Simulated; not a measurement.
All-electron atom: Pb V in [Kr] 4d10 4f14 5p6 5d10 5f2 (not the ground configuration).

All-electron calculation, scalar-relativistic Kohn-Sham, r2SCAN, spin-polarised, spherical densities, finite nucleus; open shells are filled with parallel spins first (spin-orbit coupling, left out, can overturn this in heavy ions); meta-GGA in the generalised Kohn-Sham scheme; Fermi nuclear charge, rms radius 5.5012 fm. Program: a radial shooting solver on a logarithmic mesh with Libxc functionals.

Energy parts (hartree):
total: -20862.0210
kinetic: 23562.8021
electron-nucleus: -51897.1637
Hartree: 7856.6158
exchange-correlation: -384.2753

Orbitals (lengths in bohr, moments of r in powers of bohr; r(max) is where P^2 peaks):
| orbital | occ. | eigenvalue (hartree) | <r^2> | <1/r> | <r^4> | r(max) |
|---|---|---|---|---|---|---|
| 1s down | 1 | -3243.172 | 0.0003575 | 101.3 | 3.540e-07 | 0.009845 |
| 1s up | 1 | -3243.172 | 0.0003575 | 101.3 | 3.540e-07 | 0.009845 |
| 2s down | 1 | -583.2020 | 0.005421 | 23.81 | 0.00005106 | 0.05714 |
| 2s up | 1 | -583.2015 | 0.005421 | 23.81 | 0.00005106 | 0.05714 |
| 2p down | 3 | -500.6482 | 0.004619 | 20.91 | 0.00004240 | 0.04760 |
| 2p up | 3 | -500.6477 | 0.004619 | 20.91 | 0.00004240 | 0.04760 |
| 3s up | 1 | -142.2613 | 0.03480 | 8.834 | 0.001826 | 0.1610 |
| 3s down | 1 | -142.2590 | 0.03480 | 8.834 | 0.001826 | 0.1610 |
| 3p up | 3 | -118.4869 | 0.03608 | 7.988 | 0.002041 | 0.1612 |
| 3p down | 3 | -118.4846 | 0.03608 | 7.988 | 0.002041 | 0.1612 |
| 3d up | 5 | -94.14911 | 0.02994 | 7.487 | 0.001572 | 0.1315 |
| 3d down | 5 | -94.14765 | 0.02994 | 7.487 | 0.001572 | 0.1315 |
| 4s up | 1 | -34.31413 | 0.1663 | 3.797 | 0.03975 | 0.3623 |
| 4s down | 1 | -34.31277 | 0.1663 | 3.796 | 0.03976 | 0.3623 |
| 4p up | 3 | -26.48591 | 0.1902 | 3.418 | 0.05320 | 0.3821 |
| 4p down | 3 | -26.48485 | 0.1902 | 3.418 | 0.05321 | 0.3821 |
| 4d up | 5 | -17.36422 | 0.2132 | 3.074 | 0.07133 | 0.3882 |
| 4d down | 5 | -17.36325 | 0.2132 | 3.074 | 0.07133 | 0.3882 |
| 5s up | 0 | -7.58547 | 0.8005 | 1.611 | 0.9127 | 0.7856 |
| 5s down | 0 | -7.58117 | 0.7991 | 1.612 | 0.9092 | 0.7853 |
| 4f up | 7 | -7.30750 | 0.2427 | 2.685 | 0.1136 | 0.3504 |
| 4f down | 7 | -7.30568 | 0.2426 | 2.685 | 0.1135 | 0.3504 |
| 5p up | 3 | -5.36724 | 1.027 | 1.394 | 1.535 | 0.8735 |
| 5p down | 3 | -5.35775 | 1.023 | 1.397 | 1.522 | 0.8726 |
| 5d up | 5 | -2.79484 | 1.611 | 1.097 | 4.061 | 1.033 |
| 5d down | 5 | -2.77074 | 1.586 | 1.105 | 3.913 | 1.030 |
| 6p up | 0 | -1.49334 | 5.915 | 0.5536 | 49.64 | 2.110 |
| 6p down | 0 | -1.40727 | 5.813 | 0.5617 | 48.25 | 2.091 |
| 5f up | 2 | -0.84335 | 7.030 | 0.5180 | 85.14 | 1.999 |

The highest occupied level is 5f up at -22.949 eV. The configuration is held as typed, so some empty levels lie below it. Spin moment in Bohr magnetons: 2. The density falls to 0.001 e/bohr^3 at r = 4.03 bohr. The electron density at the nucleus is 2.95e+06 e/bohr^3 (large components only).

The run behind this took 0.34 s of wall time on one thread (processor not recorded).
